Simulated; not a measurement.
Several starts with the same atoms were relaxed. CdH2. Multiplicity 1 throughout.

Method: B3LYP (VWN5)-D3(BJ)/def2-TZVP with def2 ECPs, restricted.

```json
[
 {"": "A", "start": "bent 150", "first stationary point": "minimum", "final structure": "same bonds, linear", "point group": "D∞h", "ΔE (kcal/mol)": "0.0"},
 {"": "B", "start": "linear", "first stationary point": "minimum", "final structure": "same bonds, linear", "point group": "D∞h", "ΔE (kcal/mol)": "0.0"},
 {"": "C", "start": "bent 120", "first stationary point": "minimum", "final structure": "same bonds, linear", "point group": "D∞h", "ΔE (kcal/mol)": "0.0"},
 {"": "D", "start": "bent 90", "first stationary point": "minimum", "final structure": "same bonds, linear", "point group": "D∞h", "ΔE (kcal/mol)": "0.0"}
]
```

ΔE is the electronic energy of the final structure above the lowest one found. Bonds are judged by distance (1.2 times the sum of covalent radii, 1.32 for bridging hydrogen, 1.5 where pieces are held stiffly; atoms across a flat four-ring of two O, N, S or halogen bridges, and doubly bridged s-block atoms, are not joined). A few starts can't show that the lowest structure is among them.
